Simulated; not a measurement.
`F[C@H]1C[C@@H]1[ZnH]` + H₂ → `FC1CC1` + `[ZnH2]` at 700 K and 1 bar (hydrogenolysis of a C–Zn bond).

Isolated molecules relaxed with PBE0-D4/def2-TZVP; ΔE leaves out vibrations. CCSD(T)/CBS is the MP2 limit (def2-TZVPP, def2-QZVPP) plus CCSD(T) − MP2 in def2-TZVPP, frozen cores. This one scheme is used for every species. Scalar relativity is left out up to krypton.

```
               species  CCSD(T)/CBS energy (Eh)  H − E (kJ/mol)  S (J/(mol·K))
`F[C@H]1C[C@@H]1[ZnH]`              -1995.27171           252.8          433.7
                    H₂                 -1.17544            46.8          155.3
              `FC1CC1`               -216.91305           246.8          353.1
              `[ZnH2]`              -1779.54550            57.4          237.3
```

H − E and S are ideal-gas, rigid-rotor, harmonic terms from PBE0-D4/def2-TZVP, for one conformer and one mirror image of each species. For small species the MP2-based limit differs from directly extrapolated CCSD(T) by up to some mEh (0.8 for H₂); such offsets cancel only in part. 1 Eh = 2625.50 kJ/mol, R = 8.31446 J/(mol·K).

Question: By hand: ΔE, ΔH, ΔS and ΔG.

Answer: ΔE = (-216.91305) + (-1779.54550) − (-1995.27171) − (-1.17544) = -0.01140 Eh = -29.9 kJ/mol. Δ(H − E) = 246.8 + 57.4 − 252.8 − 46.8 = 4.6, so ΔH = -25.3 kJ/mol. ΔS = 353.1 + 237.3 − 433.7 − 155.3 = 1.4 J/(mol·K). ΔG = -25.3 − 700 × (1.4)/1000 = -26.3 kJ/mol.

Question: By hand: the equilibrium constant, and the temperature at which ΔG would vanish if ΔH and ΔS stayed fixed.

Answer: log₁₀ K = −ΔG/(RT ln 10) = 2.0. ΔH and −TΔS have one sign here, so there is no such temperature. One of them is within its doubt of zero, so this could turn.

The number of gas molecules stays the same, so ΔS is small and ΔH decides. A doubt of 5 kJ/mol in ΔE shifts log₁₀ K by 0.4 here. Other conformers and mirror images would add mixing entropy, several J/(mol·K) or more a flexible species. These are equilibria of isolated gas molecules and say nothing of rates. Largest T1 diagnostic: 0.016 (customary marks: 0.02 for closed shells, 0.045 for open ones).

Wall-clock times of runs on species here (2 to 10 atoms): CCSD(T)/def2-QZVPP single point, 0.15 s on 2 threads; PBE0-D4/def2-TZVPP single point (4 runs), 0.05 to 2.8 s each on 2 to 4 threads; PBE0-D4/def2-TZVP relaxation (4 runs), 0.15 to 27 s each on 2 to 4 threads; CCSD(T)/def2-TZVPP single point (2 runs), 0.1 to 25 s each on 2 threads; MP2/def2-QZVPP single point, 21 s on 2 threads; PBE0-D4/def2-TZVP vibrational analysis (4 runs), 0.15 s to 2.4 min each on 2 to 4 threads. The processor was Intel Xeon at 2.6 GHz (where recorded). Some hosts were shared with other jobs. The program was a development build.
